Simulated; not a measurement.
Total energies of Pt(dmpe)Me2 (C₈H₂₂P₂Pt) from the program at PBE-D4/def2-SVP, gas phase (1 Eh = 27.2114 eV = 2625.5 kJ/mol). The reference geometry is relaxed at PBE-D4/def2-SVP.

| atom | x (Å) | y (Å) | z (Å) |
| --- | --- | --- | --- |
| Pt1 | -0.122 | 0.169 | -1.219 |
| P2 | 1.193 | -1.111 | 0.179 |
| C3 | 0.774 | -2.907 | 0.277 |
| C4 | 3.027 | -1.141 | 0.000 |
| C5 | 0.945 | -0.514 | 1.940 |
| C6 | -0.510 | -0.075 | 2.154 |
| P7 | -1.083 | 0.982 | 0.715 |
| C8 | -0.595 | 2.690 | 1.220 |
| C9 | -2.915 | 1.019 | 0.912 |
| H10 | 1.397 | -3.446 | 1.019 |
| H11 | 0.919 | -3.355 | -0.726 |
| H12 | -0.297 | -3.014 | 0.539 |
| H13 | 3.518 | -1.757 | 0.781 |
| H14 | 3.409 | -0.102 | 0.047 |
| H15 | 3.275 | -1.549 | -1.000 |
| H16 | 1.634 | 0.349 | 2.071 |
| H17 | 1.256 | -1.291 | 2.671 |
| H18 | -0.645 | 0.459 | 3.119 |
| H19 | -1.183 | -0.959 | 2.174 |
| H20 | -1.041 | 2.987 | 2.192 |
| H21 | 0.510 | 2.746 | 1.284 |
| H22 | -0.921 | 3.395 | 0.430 |
| H23 | -3.228 | 1.387 | 1.911 |
| H24 | -3.333 | 1.679 | 0.127 |
| H25 | -3.315 | -0.001 | 0.747 |
| C26 | -1.384 | 1.312 | -2.464 |
| H27 | -2.360 | 0.786 | -2.568 |
| H28 | -0.960 | 1.431 | -3.482 |
| H29 | -1.594 | 2.329 | -2.064 |
| C30 | 0.783 | -0.542 | -2.983 |
| H31 | 1.387 | 0.281 | -3.427 |
| H32 | 0.005 | -0.819 | -3.726 |
| H33 | 1.454 | -1.418 | -2.851 |

```json
{"state": "charge 0 singlet", "geometry": "reference", "energy (Eh)": "-1119.10153"}
{"state": "charge 1 doublet", "geometry": "reference", "energy (Eh)": "-1118.83972"}
{"state": "charge -1 doublet", "geometry": "reference", "energy (Eh)": "-1119.05299"}
{"state": "charge 0 triplet", "geometry": "relaxed at PBE-D4/def2-SVP", "energy (Eh)": "-1119.01528"}
{"state": "free Pt atom (triplet)", "geometry": "–", "energy (Eh)": "-119.29679"}
{"state": "free P atom (quartet)", "geometry": "–", "energy (Eh)": "-340.98790"}
{"state": "free C atom (triplet)", "geometry": "–", "energy (Eh)": "-37.75124"}
{"state": "free H atom (doublet)", "geometry": "–", "energy (Eh)": "-0.49863"}
```

In the def2 sets Pt takes a core potential; there is no spin–orbit coupling.

**Question.** Work out the vertical ionisation energy to the doublet.

**Answer.** E(charge 1 doublet) − E(charge 0 singlet) = -1118.83972 − (-1119.10153) = 0.26181 Eh = 7.12 eV. For comparison, −ε of the highest occupied level is 4.54 eV at this level, 2.58 eV less.

**Question.** Work out the vertical electron affinity, to the doublet.

**Answer.** E(charge 0 singlet) − E(charge -1 doublet) = -1119.10153 − (-1119.05299) = -0.04854 Eh = -1.32 eV; negative, so the extra electron isn't bound. The basis lacks diffuse functions, which makes affinities too small.

**Question.** Give the fundamental gap IE − EA, the Mulliken electronegativity (IE + EA)/2 and the hardness (IE − EA)/2.

**Answer.** From the values in Eh: IE − EA = 0.26181 − (-0.04854) = 0.31035 Eh = 8.45 eV; (IE + EA)/2 = 2.90 eV; (IE − EA)/2 = 4.22 eV. The HOMO–LUMO gap of the same run is 4.04 eV, 4.41 eV smaller than the fundamental gap.

**Question.** Which of the charge 0 states is lowest, and how far above it are the others?

**Answer.** The singlet. triplet: -1119.01528 − (-1119.10153) = 0.08625 Eh = 226.4 kJ/mol.

**Question.** What is the binding energy per atom against free atoms?

**Answer.** Atoms: 1 × (-119.29679) + 2 × (-340.98790) + 8 × (-37.75124) + 22 × (-0.49863) = -1114.25237 Eh. Binding: -1114.25237 − (-1119.10153) = 4.84916 Eh = 131.95 eV, or 4.00 eV for each of 33 atoms (no zero-point energy, no counterpoise term).

At PBE-D4/def2-SVP the highest occupied level of the charge -1 doublet lies above zero (up to 3.25 eV). By energy differences it is unbound by 1.32 eV (vertical, against the charge 0 singlet, at PBE-D4/def2-SVP) and held by the finite basis.

Timing: 4 timed runs behind this (PBE-D4/def2-SVP single point; inputs of 33 atoms) needed 4.5 to 12 s of wall time each, on 6 threads of Intel Xeon at 2.7 GHz. Launch command: `dft run in.yaml --threads 6 --pin off --events-out ev --progress --plain --max-ram 7833MiB`. The hosts were shared, and the program was a development build.
